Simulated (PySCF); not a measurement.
Isomers C$_{6}$H$_{4}$ClN$_{3}$:

A. `InChI=1S/C6H4ClN3/c7-4-1-2-5-6(3-4)9-10-8-5/h1-3H,(H,8,9,10)`
B. SMILES Clc1cccc2cnnn12
C. SMILES N1=NC2=CC=CC(Cl)=C2N1
D. SMILES c1c(Cl)cn2c(c1)cnn2

Spectrum 1. 1H NMR (500 MHz, computed): δ 11.84 (br s, 1H), 8.35 (s, 1H), 8.32 (d, 1H), 7.77 (d, 1H). 13C{1H} NMR (computed): δ 149.0 (C), 146.9 (C), 143.9 (C), 133.9 (CH), 126.0 (CH), 124.9 (CH).

Spectrum 2. 1H NMR (500 MHz, computed): δ 8.97 (s, 1H), 8.23 (m, 1H), 7.96 (d, 1H), 7.36 (d, 1H). 13C{1H} NMR (computed): δ 139.8 (C), 134.5 (C), 131.2 (CH), 129.8 (CH), 128.8 (CH), 123.6 (CH).

Spectrum 3. 1H NMR (500 MHz, computed): δ 8.28 (m, 1H), 7.92 (d, 1H), 7.40 (m, 1H), 7.21 (d, 1H). 13C{1H} NMR (computed): δ 142.9 (C), 138.9 (C), 130.4 (CH), 129.4 (CH), 121.6 (CH), 119.2 (CH).

Spectrum 4. 1H NMR (500 MHz, computed): δ 11.41 (br s, 1H), 8.40 (d, 1H), 7.80 (m, 1H), 7.71 (m, 1H). 13C{1H} NMR (computed): δ 150.5 (C), 139.0 (C), 132.2 (CH), 129.1 (CH), 125.9 (C), 125.0 (CH).

Theory: geometry from GFN2-xTB, GIAO PBE0/pcSseg-1 shieldings, in PySCF (relativity neglected, fast rotation and ring inversion assumed for equivalent nuclei, gas phase, one computed conformer).

Shifts are taken against calculated references (same method and geometry level): 1H, 13C against TMS. Where no couplings were computed, multiplicities follow the n + 1 count of equivalent neighbours, and m marks all less simple cases (inequivalent or close neighbours, rings, F or P nearby). Shifts are as computed. Against solution values, carbons near 30 ppm lie about +3 ppm off and those near 130 ppm about +5 ppm; carbons on Cl a further +6 ppm. Of 1211 compounds with measured shifts, 218 miss one by over three times the rms of a fit or turn the order of signals round; such compounds aren't used in these exercises. Carbons bonded to Cl come out too deshielded. OH and NH positions are gas-phase values without hydrogen bonding to other molecules.

**Question.** Which spectrum belongs to which compound?

**Answer.** 1–A, 2–D, 3–B, 4–C.

- Spectrum 1 (A): 6 13C signals; δC 133.9 is an aromatic CH; δC 126.0 is an aromatic CH.
- Spectrum 2 (D): 6 13C signals; δC 131.2 is an aromatic CH; δH 8.97 is the hydrogen on an aromatic CH next to a ring nitrogen.
- Spectrum 3 (B): 6 13C signals; δC 129.4 is an aromatic CH; δH 8.28 is the hydrogen on an aromatic CH next to a ring nitrogen.
- Spectrum 4 (C): 6 13C signals; δC 132.2 is an aromatic CH; δC 129.1 is an aromatic CH.

Cost: 4 timed runs behind this (PBE0/pcSseg-1 NMR shielding; inputs of 14 atoms) needed 25 s to 1.8 min of wall time each, on one thread of various Arm Neoverse and Intel Xeon processors (where recorded). Some hosts were shared with other jobs, which can slow a run.
